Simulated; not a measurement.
All-electron atom: Cf91+ in [He] 2s2 2p3. Method: non-relativistic Kohn-Sham, exchange-only B88, spin-polarised, spherical densities, point nucleus; open shells are filled with parallel spins first (spin-orbit coupling, left out, can overturn this in heavy ions); relativity is left out, which matters for an element this heavy; computed with a radial shooting solver on a logarithmic mesh with Libxc functionals.

Normalised radial functions P(r) = r R(r), r in bohr:

r	1s down	2s up	2p up
0.001217	2.0875	0.7199	0.0258
0.00134	2.2704	0.7826	0.0310
0.001463	2.4495	0.8440	0.0368
0.001611	2.6576	0.9152	0.0442
0.001773	2.8792	0.9908	0.0532
0.001952	3.1143	1.0708	0.0639
0.002148	3.3627	1.1550	0.0766
0.002365	3.6239	1.2431	0.0919
0.002603	3.8970	1.3347	0.1100
0.002865	4.1808	1.4291	0.1316
0.003154	4.4738	1.5256	0.1572
0.003472	4.7736	1.6231	0.1876
0.003821	5.0777	1.7202	0.2234
0.004207	5.3825	1.8153	0.2657
0.00463	5.6840	1.9063	0.3154
0.005097	5.9774	1.9908	0.3735
0.00561	6.2572	2.0658	0.4414
0.006176	6.5170	2.1282	0.5203
0.006798	6.7500	2.1740	0.6116
0.007483	6.9487	2.1989	0.7168
0.008237	7.1052	2.1984	0.8372
0.009067	7.2116	2.1673	0.9744
0.009981	7.2603	2.1004	1.1294
0.0109	7.2480	2.0031	1.2881
0.012	7.1669	1.8529	1.4799
0.01321	7.0109	1.6522	1.6912
0.01454	6.7775	1.3973	1.9215
0.016	6.4671	1.0857	2.1691
0.01761	6.0831	0.7169	2.4316
0.01939	5.6323	0.2926	2.7048
0.02134	5.1253	-0.1823	2.9832
0.02349	4.5758	-0.6996	3.2597
0.02586	4.0003	-1.2471	3.5254
0.02846	3.4174	-1.8090	3.7700
0.03133	2.8463	-2.3653	3.9819
0.03449	2.3053	-2.8931	4.1487
0.03796	1.8108	-3.3674	4.2582
0.04179	1.3752	-3.7628	4.2990
0.046	1.0063	-4.0556	4.2623
0.05063	0.7068	-4.2263	4.1424
0.05574	0.4747	-4.2622	3.9386
0.06135	0.3034	-4.1594	3.6557
0.06753	0.1836	-3.9245	3.3043
0.07434	0.1047	-3.5750	2.9010
0.08118	0.0590	-3.1767	2.5033
0.08936	0.0295	-2.6890	2.0610
0.09836	0.0136	-2.1819	1.6327
0.1083	0.0058	-1.6913	1.2398
0.1192	0.0022	-1.2476	0.8986
0.1312	0.0008	-0.8720	0.6188
0.1444	0.0002	-0.5747	0.4027
0.159	0.0001	-0.3552	0.2463
0.175	0.0000	-0.2046	0.1407
0.1926	0.0000	-0.1091	0.0745
0.212	0.0000	-0.0535	0.0363

1s down: eigenvalue -125436 eV, 0 radial nodes, <r> = 0.0154 bohr, 90 % of the charge inside 0.0273 bohr. 2s up: eigenvalue -29926 eV, 1 radial node at r = 0.0206 bohr, <r> = 0.0627 bohr, 90 % of the charge inside 0.0956 bohr. 2p up: eigenvalue -29589 eV, 0 radial nodes, <r> = 0.0527 bohr, 90 % of the charge inside 0.0844 bohr.

Run time: the calculation behind this needed 0.08 s on one thread (processor not recorded).
